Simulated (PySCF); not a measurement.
**NMR parameters of Ga(AsH3)Et3**

Ga(AsH3)Et3, C6H18AsGa.

Bonds: Ga1-As2, Ga1-C6, Ga1-C13, Ga1-C20, C6-C7, C13-C14, C20-C21. As2 carries H3, H4, H5; C6 carries H8, H9; C7 carries H10, H11, H12; C13 carries H15, H16; C14 carries H17, H18, H19; C20 carries H22, H23; C21 carries H24, H25, H26.

GIAO calculations in PySCF 2.14 on the PBE0-D3(BJ)/def2-SVP structure: isolated species, non-relativistic, equivalent atoms averaged; basis pcSseg-1 (pcSseg-2 on Ga).

Question: Give the isotropic shieldings (ppm) with B3LYP, PBE, PBE0.

Answer: 
```tsv
atoms	environment	B3LYP	PBE	PBE0
As2	arsenic bonded to Ga, 3 H	1749	1754	1800
Ga1	Ga bonded to 3 C, As	1227	1185	1270
C7/C14/C21	carbon bonded to C, 3 H	163.9	164.5	169.8
C6/C13/C20	carbon bonded to C, Ga, 2 H	173.4	173.0	180.5
H3/H4/H5	hydrogen on an arsenic bonded to Ga	28.27	28.05	28.07
H10/H11/H12/H17/H18/H19/H24/H25/H26	hydrogen on a carbon bonded to C	30.27	30.04	30.19
H8/H9/H15/H16/H22/H23	hydrogen on a carbon bonded to C, Ga	30.98	30.66	30.92
HOMO–LUMO gap (eV)	–	6.14	4.54	6.56
```

Question: And the chemical shifts, against references computed in the same way?

Answer: 
| atoms | nucleus, reference | B3LYP | PBE | PBE0 |
| --- | --- | --- | --- | --- |
| As2 | $^{75}$As, AsH3 | 115 | 117 | 110 |
| Ga1 | $^{71}$Ga, [Ga(H2O)6]3+ | 572 | 562 | 547 |
| C7/C14/C21 | $^{13}$C, TMS | 15.3 | 15.5 | 14.6 |
| C6/C13/C20 | $^{13}$C, TMS | 5.8 | 7.0 | 3.9 |
| H3/H4/H5 | $^{1}$H, TMS | 3.12 | 3.15 | 3.20 |
| H10/H11/H12/H17/H18/H19/H24/H25/H26 | $^{1}$H, TMS | 1.12 | 1.15 | 1.08 |
| H8/H9/H15/H16/H22/H23 | $^{1}$H, TMS | 0.40 | 0.54 | 0.34 |

Question: Which part of the shielding of As2 depends on the functional?

Answer: Diamagnetic: B3LYP 2880, PBE 2880, PBE0 2880 ppm; paramagnetic: B3LYP -1131, PBE -1126, PBE0 -1080 ppm. The diamagnetic part, set mainly by inner electrons, hardly moves; the paramagnetic part goes with low-lying magnetically allowed excitations and carries the spread.

Relativistic effects, spin–orbit coupling among them, are left out; they matter for As, Ga and for the light atoms bonded to it.

Wall-clock times with 26 atoms in the input: B3LYP/pcSseg-1 Ga:pcSseg-2 NMR shielding, 1.9 min; PBE/pcSseg-1 Ga:pcSseg-2 NMR shielding, 2.5 min; PBE0/pcSseg-1 Ga:pcSseg-2 NMR shielding, 2.6 min. They ran on 2 threads of Intel Xeon Platinum 8175M. The times give a sense of scale, and aren't a controlled comparison. The hosts were shared with other jobs, which can slow a run.
